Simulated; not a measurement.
Initial-state core-level shifts of neutral californium when its valence configuration changes from [Rn] 5f10 7s2. Calculated with a radial shooting solver on a logarithmic mesh with Libxc functionals: scalar-relativistic Kohn-Sham, LDA (Slater exchange, Perdew-Wang correlation), spin-polarised, spherical densities, finite nucleus; open shells are filled with parallel spins first (spin-orbit coupling, left out, can overturn this in heavy ions); Fermi nuclear charge, rms radius 5.84 fm (estimated from 0.836 A^(1/3) + 0.57 fm). Shifts are changes of the shell-averaged eigenvalues in eV (positive: less bound); the change of the density at the nucleus, which sets a Mossbauer isomer shift, is in e/bohr^3, on a base of 1.144e+07.

| valence | 1s | 5d | 6s | 6p | density at nucleus |
|---|---|---|---|---|---|
| 5f10.5 7s1.5 | +2.476 | +2.580 | +2.097 | +1.724 | -187 |
| 5f10 6d1 7s1 | +0.428 | +0.485 | +0.566 | +0.541 | -215 |
| 5f9 6d1 7s2 | -4.870 | -4.965 | -3.578 | -2.739 | +188 |
| 5f8 7s2 7p2 | -15.815 | -15.990 | -12.938 | -10.875 | +580 |
| 5f12 | +3.961 | +4.289 | +3.093 | +2.147 | -551 |
| 5f9 7s2 7p1 | -7.603 | -7.748 | -6.436 | -5.482 | +272 |
| 5f10 7s1.5 7p0.5 | -0.867 | -0.862 | -0.880 | -0.870 | -91 |
| 5f8 6d2 7s2 | -9.885 | -9.984 | -6.890 | -5.140 | +386 |
| 5f9 6d2 7s1 | -3.962 | -4.001 | -2.544 | -1.752 | -62 |

Time and hardware: 10 timed runs behind this took 0.38 to 3.4 s of wall time each (median 0.41 s), on one thread (processor not recorded).
